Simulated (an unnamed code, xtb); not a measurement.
One start relaxed at several levels (xtb for GFN2-xTB, else the unnamed code in def2-TZVP; the unnamed code runs unrestricted): Ti(OH)4, ligands placed rigidly round Ti1: tetrahedral.

```xyz
9

Ti     0.0410     0.0246    -0.0869
O      0.5735     1.1534     1.1013
H      0.3877     1.4861     1.9810
O     -0.2229     0.8454    -1.5833
H     -1.0098     1.2934    -1.9079
O     -1.4453    -0.7146     0.4396
H     -1.6940    -1.6229     0.2409
O      1.2542    -1.2036    -0.3050
H      2.1156    -1.2619     0.1201
```
Charge 0, spin multiplicity 3.

Bonds are judged by distance (1.2 times the sum of covalent radii, 1.32 for bridging hydrogen, 1.5 where pieces are held stiffly; atoms across a flat four-ring of two O, N, S or halogen bridges, and doubly bridged s-block atoms, are not joined).

The multiplicity alone is fixed; the levels may sit in different spatial states.

```csv
level,first stationary point,lowering from it (kcal/mol),final structure,point group,O–Ti bonds (Å),O–H bonds (Å),lowest mode (cm⁻¹),"rough cost (core-s, shared machine)"
GFN2-xTB,minimum,0.0,"same bonds, four-coordinate with largest angles of 140° and 140°",C2,1.749 to 1.862,0.966 to 0.970,124,-
PBE,minimum,0.0,"same bonds, four-coordinate with largest angles of 121° and 119°",C1,1.810 to 2.036,0.965 to 0.978,74,700
PBE0,minimum,0.0,"same bonds, four-coordinate with largest angles of 124° and 115°",C1,1.799 to 2.019,0.952 to 0.964,87,1000
```

The multiplicity was held at 3; other spin states were not compared, and one may lie lower.
GFN2-xTB: This xTB method has no spin polarisation; the multiplicity only sets the occupations.
PBE, PBE0: At the end point <S²> = 2.01.
